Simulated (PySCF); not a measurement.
Input for PySCF:
```python
from pyscf import gto, scf, dft, solvent

mol = gto.M(
    atom='''
I     0.000000    0.000000    0.000000
''',
    basis='def2-svp',
    ecp={'I': 'def2-svp'},
    charge=0,
    spin=1,
    verbose=4,
)

mf = dft.UKS(mol)
mf.xc = 'pbe0'
mf = mf.PCM()
mf.with_solvent.method = 'IEF-PCM'
mf.with_solvent.eps = 46.826
mf.kernel()
```

**Question.** Estimate the <S^2> that PBE0/def2-SVP, IEF-PCM(dimethylsulfoxide) returns for this input.

**Answer.** 0.752

This value belongs to the state on which the SCF converged, which isn't shown to be the lowest.
